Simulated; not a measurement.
Tl, configuration [Hg] 6p1. Method: Dirac Kohn-Sham, PBE, spin-unpolarised, spherical densities, finite nucleus; open shells fill j = l - 1/2 first; Fermi nuclear charge, rms radius 5.4759 fm; computed with a radial shooting solver on a logarithmic mesh with Libxc functionals.

Normalised radial functions P(r) = r R(r) (large component), r in bohr:

```
   r/bohr * 4f7/2, o 5d5/2 (the largest magnitude, 1.5, reaches the edge; | marks zero, & curves that meet)
 0.001178                             &
 0.001903                             &
 0.003076                             &
 0.004931                             &
 0.007969                             &
  0.01288                             &
  0.02081                             &
  0.03363                             *o
  0.05436                             |* o
  0.08784                             |   *o
   0.1408                             |   o     *
   0.2276                         o   |                    *
   0.3678                     o       |                          *
   0.5944                             |  o                *
   0.9606                             |       *       o
    1.552                             |*            o
    2.509                             *     o
    4.022                             *o
      6.5                             &
     10.5                             &
```

4f7/2: eigenvalue -111.09 eV, 0 radial nodes, <r> = 0.471 bohr, 90 % of the charge inside 0.751 bohr. 5d5/2: eigenvalue -14.065 eV, 2 radial nodes at r = 0.188, 0.541 bohr, <r> = 1.42 bohr, 90 % of the charge inside 2.19 bohr.

Cost: the run behind this needed 0.18 s of wall time on one thread of Arm Neoverse V2. The host was shared with other jobs.
